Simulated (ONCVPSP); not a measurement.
**Pseudopotential generation for Re: ONCV, PBE, scalar-relativistic.**

rhenium, optimised norm-conserving Vanderbilt (ONCV), made with ONCVPSP 4.0.1 (PBE, scalar-relativistic). Core [Xe] 4f14, reference 5d5 6s0.5 (charge +1.5). Waves: 6s: rc 1.90 bohr, ncon 5, nbas 9, qcut 4 1/bohr, 3 projectors, debl 1.9 Ha; p scattering state at 0.29 Ha: rc 1.95 bohr, ncon 4, nbas 9, qcut 4.8 1/bohr, 3 projectors, debl 1.1 Ha; 5d: rc 2.10 bohr, ncon 5, nbas 10, qcut 8.3 1/bohr, 2 projectors, debl 2.5 Ha; f scattering state at 0.1 Ha: rc 1.70 bohr, ncon 4, nbas 9, qcut 6.2 1/bohr, 2 projectors, debl 1.2 Ha. Local part: polynomial inside 1.30 bohr (lpopt 5, dvloc0 0 Ha). Core correction: Teter function, fcfact 5.75, rcfact 1.3.

(1) Is a potential produced?

Answers

(1) No. ONCVPSP 4.0.1 stopped with "optimize: ERROR ps0norm > uunorm, code will stop": the continuity conditions at rc already need more norm inside rc than the all-electron wave has, so norm conservation cannot be met. It happened in the s channel.

The ONCVPSP run behind this lasted 0.31 s of wall time on one thread (processor not recorded).
